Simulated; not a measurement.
Gas-phase electronic energies from the program, PBE0-D4/def2-TZVP geometries. CCSD(T)/CBS is the MP2 limit (def2-TZVPP, def2-QZVPP) plus CCSD(T) − MP2 in def2-TZVPP, frozen cores. This one scheme is used for every species. Functionals use def2-TZVPP. B3LYP here is the variant with VWN-RPA as its local correlation; programs differ in this. Scalar relativity is left out up to krypton. One conformer a species, not always the lowest.

Reaction (ligand exchange at a Zn–C bond): `B[CH2][Zn][CH3]` + `CNC` → `[CH3][Zn][N](C)C` + `BC`

```tsv
level	ΔE (kcal/mol)	difference from CCSD(T)/CBS
r2SCAN-D4	5.9	-0.2
ωB97M-V	6.6	0.5
B2PLYP	5.4	-0.7
PBE	7.1	1.0
r2SCAN	6.1	0.0
PBE0	7.5	1.4
B3LYP	5.7	-0.4
HF/def2-TZVPP	4.7	-1.4
SCS-MP2/def2-TZVPP	5.4	-0.7
CCSD/def2-TZVPP	5.9	-0.2
CCSD(T)/def2-TZVPP	6.3	0.2
HF/def2-QZVPP	4.4	-1.7
SCS-MP2/def2-QZVPP	5.1	-1.0
HF/CBS(def2)	4.4	-1.7
MP2/CBS(def2)	5.7	-0.4
CCSD/CBS(def2)	5.7	-0.4
CCSD(T)/CBS	6.1	0
```

Largest T1 diagnostic among the species: 0.014.

In def2-TZVPP, CCSD(T) changes the Hartree–Fock value by +1.6 kcal/mol (the triples alone add +0.4 kcal/mol) and MP2 changes it by +1.2 kcal/mol.

CCSD(T)/CBS has its own doubt, a few kJ/mol, so smaller differences from it don't rank the levels.

Wall-clock times of runs on species here (7 to 14 atoms): PBE0-D4/def2-TZVPP single point (4 runs), 1.3 to 7.5 s each on 2 to 4 threads; PBE0-D4/def2-TZVP vibrational analysis (3 runs), 38 s to 2.3 min each on 2 threads, plus one NVIDIA H100 GPU for one of the runs. The processor was Intel Xeon Platinum 8488C (where recorded). Some hosts and some GPUs were shared, and the program was a development build.
